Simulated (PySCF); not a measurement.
# Deuteron quadrupole couplings in `C[Si@@H]1SC[C@@H](C#N)S1`

Species: C4H7NS2Si.
Structure used (GFN2-xTB), in Å, numbered top down from 1:
```xyz
15
C4H7NS2Si angstrom
C     -2.7452   -0.1658    0.2599
Si    -0.9523    0.0261    0.8192
S      0.0545    1.6960   -0.1025
C      1.2785    0.7193   -1.0471
C      1.6976   -0.5463   -0.3159
C      2.3529   -0.2632    0.9333
N      2.8310   -0.0413    1.9474
S      0.2310   -1.6031    0.0337
H     -3.3328    0.6811    0.5981
H     -3.1810   -1.0659    0.6808
H     -2.8320   -0.2240   -0.8228
H     -0.7339    0.1067    2.2556
H      2.1357    1.3748   -1.2046
H      0.8347    0.4641   -2.0099
H      2.3571   -1.1505   -0.9470
```

Level: PBE0/pcSseg-1 (PySCF, non-relativistic); Q(2H) = 0.00286 b; rigid geometry, the same for H and D, with no vibrational averaging.

Task: Rank these positions by the coupling χzz of a deuteron there, largest first.
A. H13 (methylene hydrogen)
B. H15 (methine hydrogen)
C. H12 (Si–H hydrogen)
D. H10 (methyl hydrogen)

Result: D (218 kHz), A (202 kHz), B (196 kHz), C (111 kHz).

Task: Tabulate Vzz, the asymmetry η and χzz = 234.96 MHz × Q × Vzz for every hydrogen position.

Result: 
```tsv
atom	bonded to	bond length (Å)	Vzz (au)	η	χzz (kHz)
H9	C1	1.085	0.3253	0.01	219
H10	C1	1.085	0.3248	0.00	218
H11	C1	1.088	0.3190	0.01	214
H12	Si2	1.455	0.1653	0.01	111
H13	C4	1.090	0.3007	0.04	202
H14	C4	1.090	0.2999	0.03	202
H15	C5	1.095	0.2917	0.01	196
```

Task: Average by the element that carries the hydrogen.

Result: on C: 208 kHz over 6 positions, mean bond length 1.089 Å; on Si: 111 kHz over 1 position, mean bond length 1.455 Å.

Geometry: GFN2-xTB, one conformer, isolated molecule. GFN2-xTB bond lengths can be off by several hundredths of an ångström, more for odd bonds, and the gradients follow them. The small basis limits the accuracy of the gradients.

These values come from a run that also computed NMR shieldings. Time: 1.8 min wall (grids of density and orbitals included); peak memory 0.90 GiB. Hardware: Intel Xeon at 2.50 GHz, one thread, no GPU, shared host with 64 logical CPUs at a one-minute load of 63.
